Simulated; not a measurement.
## Molecular dynamics of ClH8NSi2

The input (input.yaml):

```yaml
crystal:
  periodic: [false, false, false]
  atoms:
    - { symbol: Si, position_ang: [-0.8445, -0.2711, 0.0892] }
    - { symbol: Cl, position_ang: [0.271, -2.2859, -0.87] }
    - { symbol: H, position_ang: [-1.8441, -0.6013, -0.9161] }
    - { symbol: H, position_ang: [-1.3363, 1.0062, 0.6662] }
    - { symbol: "N", position_ang: [-0.5296, -1.0353, 1.5839] }
    - { symbol: H, position_ang: [0.6826, -0.5758, -0.8098] }
    - { symbol: Si, position_ang: [1.0175, 1.2621, -0.8857] }
    - { symbol: H, position_ang: [-0.286, -2.0076, 1.65] }
    - { symbol: H, position_ang: [-0.9037, -0.6681, 2.4418] }
    - { symbol: H, position_ang: [1.8711, 1.6176, 0.2417] }
    - { symbol: H, position_ang: [1.8429, 1.2189, -2.0912] }
    - { symbol: H, position_ang: [0.0589, 2.3403, -1.1] }
magnetization:
  spin_polarized: true
basis:
  gaussian: { orbitals: STO-3G }
hamiltonian:
  xc: cam_b3lyp
  dispersion: d4
md:
  timestep: 0.5
  n_steps: 150
  ensemble: nve
  temperature: 100.0
  initial_velocities: maxwell_boltzmann
  seed: 826261
```

Launched with:

```bash
$ dft run input.yaml --threads 1 --pin off --max-ram 2048MiB --backend cpu --events-out ev --progress --plain --runs-dir out
```

It starts from a rough guess of a transition structure, not a stationary point.

Output, in part (step lines, the closing report, with atoms numbered from 0):

```
md step     0: t =     0.00 fs  T =   100.0 K  F+E_penalty+E_count = -29554.32023899 eV  E_kin = 0.129260 eV  conserved = -29554.19097899 eV  (25 SCF iters)
md step     1: t =     0.50 fs  T =    94.9 K  F+E_penalty+E_count = -29554.31333782 eV  E_kin = 0.122705 eV  conserved = -29554.19063294 eV  (23 SCF iters)
md step     2: t =     1.00 fs  T =    98.4 K  F+E_penalty+E_count = -29554.31788629 eV  E_kin = 0.127159 eV  conserved = -29554.19072744 eV  (22 SCF iters)
md step     3: t =     1.50 fs  T =   109.3 K  F+E_penalty+E_count = -29554.33249364 eV  E_kin = 0.141289 eV  conserved = -29554.19120465 eV  (22 SCF iters)
md step     4: t =     2.00 fs  T =   122.4 K  F+E_penalty+E_count = -29554.34991958 eV  E_kin = 0.158171 eV  conserved = -29554.19174879 eV  (23 SCF iters)
md step     5: t =     2.50 fs  T =   131.3 K  F+E_penalty+E_count = -29554.36177935 eV  E_kin = 0.169747 eV  conserved = -29554.19203223 eV  (23 SCF iters)
md step     6: t =     3.00 fs  T =   132.7 K  F+E_penalty+E_count = -29554.36351630 eV  E_kin = 0.171586 eV  conserved = -29554.19193021 eV  (22 SCF iters)
md step     7: t =     3.50 fs  T =   127.6 K  F+E_penalty+E_count = -29554.35646368 eV  E_kin = 0.164923 eV  conserved = -29554.19154041 eV  (22 SCF iters)
[... lines left out ...]
Total energy: -29557.73822485 eV, -1086.2268448089 hartree
Atom 0 at    -1.302105    -1.174635     0.440638 Å, force    -0.547217     1.326025    -0.603383 eV/Å
Atom 1 at     0.206838    -1.904255    -0.929199 Å, force    -0.678048     0.174097     0.907364 eV/Å
Atom 2 at    -2.470437    -1.991757     0.243101 Å, force    -0.056312     0.043034    -0.185043 eV/Å
Atom 3 at    -1.494720     0.276636     0.131581 Å, force     0.229972    -1.382075    -0.354498 eV/Å
Atom 4 at    -0.994625    -1.064371     2.148536 Å, force     1.716385    -0.785851     0.499994 eV/Å
Atom 5 at     1.630491     1.453408    -2.950467 Å, force    -0.096443     0.180848     2.406114 eV/Å
Atom 6 at     1.720405     1.698900    -1.427760 Å, force     0.888317    -0.879455    -2.067556 eV/Å
Atom 7 at    -1.200002    -1.893904     2.776289 Å, force     0.080370     0.259382    -0.830268 eV/Å
Atom 8 at     0.056043    -0.920310     2.242377 Å, force    -0.791132     0.264232     0.558777 eV/Å
Atom 9 at     1.309976     0.588589    -0.591364 Å, force    -0.163891     0.270194    -0.438472 eV/Å
Atom 10 at     3.112734     1.921267    -1.128929 Å, force    -0.074492     0.044310    -0.046843 eV/Å
Atom 11 at     1.025172     2.882481    -1.093003 Å, force    -0.507508     0.485257     0.153813 eV/Å
Dipole moment:    -0.274395    -0.098323     0.436016 e Å
```

The steps, from the saved trajectory:

```json
{"time (fs)": "0.0", "T (K)": "100", "potential energy less start (eV)": "0.000", "conserved less start (meV/atom)": "0.00"}
{"time (fs)": "2.5", "T (K)": "131", "potential energy less start (eV)": "-0.042", "conserved less start (meV/atom)": "-0.09"}
{"time (fs)": "5.0", "T (K)": "119", "potential energy less start (eV)": "-0.024", "conserved less start (meV/atom)": "0.03"}
{"time (fs)": "7.5", "T (K)": "191", "potential energy less start (eV)": "-0.119", "conserved less start (meV/atom)": "-0.10"}
{"time (fs)": "10.0", "T (K)": "194", "potential energy less start (eV)": "-0.122", "conserved less start (meV/atom)": "0.02"}
{"time (fs)": "12.5", "T (K)": "265", "potential energy less start (eV)": "-0.213", "conserved less start (meV/atom)": "-0.05"}
{"time (fs)": "15.0", "T (K)": "317", "potential energy less start (eV)": "-0.281", "conserved less start (meV/atom)": "-0.02"}
{"time (fs)": "17.5", "T (K)": "390", "potential energy less start (eV)": "-0.376", "conserved less start (meV/atom)": "-0.07"}
{"time (fs)": "20.0", "T (K)": "375", "potential energy less start (eV)": "-0.356", "conserved less start (meV/atom)": "-0.08"}
{"time (fs)": "22.5", "T (K)": "401", "potential energy less start (eV)": "-0.389", "conserved less start (meV/atom)": "-0.01"}
{"time (fs)": "25.0", "T (K)": "518", "potential energy less start (eV)": "-0.543", "conserved less start (meV/atom)": "-0.16"}
{"time (fs)": "27.5", "T (K)": "465", "potential energy less start (eV)": "-0.471", "conserved less start (meV/atom)": "0.09"}
{"time (fs)": "30.0", "T (K)": "692", "potential energy less start (eV)": "-0.767", "conserved less start (meV/atom)": "-0.12"}
{"time (fs)": "32.5", "T (K)": "811", "potential energy less start (eV)": "-0.919", "conserved less start (meV/atom)": "-0.06"}
{"time (fs)": "35.0", "T (K)": "1005", "potential energy less start (eV)": "-1.170", "conserved less start (meV/atom)": "-0.05"}
{"time (fs)": "37.5", "T (K)": "1295", "potential energy less start (eV)": "-1.547", "conserved less start (meV/atom)": "-0.16"}
{"time (fs)": "40.0", "T (K)": "1420", "potential energy less start (eV)": "-1.705", "conserved less start (meV/atom)": "0.08"}
{"time (fs)": "42.5", "T (K)": "1847", "potential energy less start (eV)": "-2.261", "conserved less start (meV/atom)": "-0.23"}
{"time (fs)": "45.0", "T (K)": "1996", "potential energy less start (eV)": "-2.450", "conserved less start (meV/atom)": "0.07"}
{"time (fs)": "47.5", "T (K)": "2323", "potential energy less start (eV)": "-2.875", "conserved less start (meV/atom)": "-0.21"}
{"time (fs)": "50.0", "T (K)": "2453", "potential energy less start (eV)": "-3.042", "conserved less start (meV/atom)": "-0.04"}
{"time (fs)": "52.5", "T (K)": "2597", "potential energy less start (eV)": "-3.229", "conserved less start (meV/atom)": "-0.06"}
{"time (fs)": "55.0", "T (K)": "2774", "potential energy less start (eV)": "-3.460", "conserved less start (meV/atom)": "-0.25"}
{"time (fs)": "57.5", "T (K)": "2585", "potential energy less start (eV)": "-3.211", "conserved less start (meV/atom)": "0.07"}
{"time (fs)": "60.0", "T (K)": "2624", "potential energy less start (eV)": "-3.265", "conserved less start (meV/atom)": "-0.20"}
{"time (fs)": "62.5", "T (K)": "2502", "potential energy less start (eV)": "-3.105", "conserved less start (meV/atom)": "0.04"}
{"time (fs)": "65.0", "T (K)": "2588", "potential energy less start (eV)": "-3.216", "conserved less start (meV/atom)": "-0.06"}
{"time (fs)": "67.5", "T (K)": "2776", "potential energy less start (eV)": "-3.460", "conserved less start (meV/atom)": "-0.13"}
{"time (fs)": "70.0", "T (K)": "2854", "potential energy less start (eV)": "-3.561", "conserved less start (meV/atom)": "-0.05"}
{"time (fs)": "72.5", "T (K)": "2930", "potential energy less start (eV)": "-3.659", "conserved less start (meV/atom)": "-0.16"}
{"time (fs)": "75.0", "T (K)": "2744", "potential energy less start (eV)": "-3.418", "conserved less start (meV/atom)": "-0.05"}
```

All steps were run. The conserved energy stayed within 0.28 meV per atom of its start (net change -0.05 meV per atom), so the integration is sound. The system heated up, since it started high on the potential surface and ran downhill. A run of 0.075 ps of so small a system gives no equilibrium averages. The orbitals stay closed-shell, which can raise the energy where a bond breaks towards radicals; this wasn't checked here. Limits of this set-up: minimal basis.

The step under study would form Si1–Si7, Cl2–H6 and break Si1–Cl2, H6–Si7. These pairs go: Si1–Si7 2.60 → 4.57 Å, Cl2–H6 1.76 → 4.17 Å, Si1–Cl2 2.49 → 2.16 Å, H6–Si7 1.87 → 1.54 Å. In the last frame they stand as before the step (other bonds may differ from the relaxed reactants and products). It ends as ClH4NSi + H4Si. Pairs count as bonded within 1.25 times the sum of covalent radii (0.12 Å more for H–H).

Last frame:

```xyz
12
Properties=species:S:1:pos:R:3
Si -1.302 -1.175 0.441
Cl 0.207 -1.904 -0.929
H -2.470 -1.992 0.243
H -1.495 0.277 0.132
N -0.995 -1.064 2.148
H 1.631 1.453 -2.950
Si 1.720 1.699 -1.428
H -1.200 -1.894 2.776
H 0.056 -0.920 2.242
H 1.310 0.589 -0.591
H 3.113 1.921 -1.129
H 1.025 2.882 -1.093
```

Time of the run: 9.5 min on 1 thread of Arm Neoverse V2 (shared host), peak memory 0.17 GiB.
